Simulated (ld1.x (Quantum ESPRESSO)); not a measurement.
# PBE RRKJ dataset for lutetium (Lu), scalar-relativistic all-electron reference.

```json
{"Element": "lutetium", "Generator": "ld1.x (Quantum ESPRESSO) 7.5", "Type": "norm-conserving RRKJ (Kleinman–Bylander form)", "Functional": "PBE", "Relativity": "scalar-relativistic", "Frozen core": "[Kr] 4d10", "Valence charge": "25", "Reference configuration": "4f14 5s2 5p6 5d1 6s1 6p0 (charge +1)", "Partial waves": "5s (bound): rc 1.90 bohr; 5p (bound): rc 2.15 bohr; 5d (bound): rc 2.10 bohr; 4f (bound): rc 0.80 bohr", "Local potential": "the f channel", "Core correction": "a·sin(br)/r model core inside 0.45 bohr"}
```

Occupied shells without a wave of their own: 6s. They enter only through the test configuration that unscreens the potential, and ld1.x also counts them in the model core charge.

All-electron outer shells of the reference configuration (PBE, scalar-relativistic, ld1.x):

```
shell  level (eV)  outermost node (bohr)  outermost maximum (bohr)
   4p     -364.89                   0.25                      0.47
   4d     -198.62                   0.23                      0.48
   5s      -67.77                   0.57                      1.04
   5p      -38.38                   0.61                      1.19
   4f      -16.33                      –                      0.47
   6s      -10.21                   1.41                      2.93
   5d       -7.87                   0.68                      1.80
   6p       -6.02                   1.71                      3.81
```

Calculated quality:

```json
{"Ghost test": "ghost states, extra bound levels that the all-electron valence spectrum of the same l lacks: s at -1234.4 eV, p at -797.8 eV, d at -385.1 eV, s at -130.6 eV (other channels not judged); a true bound ghost makes a file unfit for plane-wave use (spherical-Bessel basis up to 400 Ry, 20 bohr box)", "Configuration tests": "1 of 7 tests not solved or not reliable; not counted: 4f14 5s2 5p6 5d1 6s1 6p1 (solver errors, printed error -2.0 eV)"}
```

A Bessel basis up to 400 Ry misses an occupied level by 0.03 Ry, so cutoffs were not judged. Note: ghost states, extra bound levels that the all-electron valence spectrum of the same l lacks: s at -1234.4 eV, p at -797.8 eV, d at -385.1 eV, s at -130.6 eV (other channels not judged). ld1.x takes every shell without a wave as core, so the model core holds the 6s electrons as well and exchange and correlation see them twice. This cancels in the reference configuration, but the file is broken for other ones, and its errors say nothing about a proper core correction.

Generation and tests took about 4.5 s on one core of a shared server CPU.
